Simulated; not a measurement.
At+, configuration [Xe] 4f14 5d10 6s1 6p5 (not the ground configuration). All-electron calculation, scalar-relativistic Kohn-Sham, r2SCAN, spin-polarised, spherical densities, finite nucleus; open shells are filled with parallel spins first (spin-orbit coupling, left out, can overturn this in heavy ions); meta-GGA in the generalised Kohn-Sham scheme; Fermi nuclear charge, rms radius 5.5391 fm. Program: a radial shooting solver on a logarithmic mesh with Libxc functionals.

Normalised radial functions P(r) = r R(r), r in bohr:

```
   r/bohr * 5p down (the largest magnitude, 1.26, reaches the edge; | marks zero)
 0.002684                             *
 0.003638                             |*
 0.004891                             |*
 0.006629                             | *
 0.008984                             | *
  0.01218                             |  *
   0.0165                             |    *
  0.02219                             |     *
  0.03007                             |      *
  0.04075                             |      *
  0.05523                             |  *
  0.07425                          *  |
   0.1006                    *        |
   0.1364                   *         |
   0.1848                            *|
   0.2505                             |          *
   0.3368                             |             *
   0.4565                             *
   0.6186          *                  |
   0.8384  *                          |
    1.127         *                   |
    1.528                     *       |
     2.07                           * |
    2.806                             *
    3.803                             *
    5.113                             *
    6.929                             *
```

5p down: eigenvalue -130.22 eV, 3 radial nodes at r = 0.0662, 0.190, 0.458 bohr, <r> = 0.895 bohr, 90 % of the charge inside 1.28 bohr.

Timing: the calculation behind this took 0.36 s (wall time) on one thread (processor not recorded).
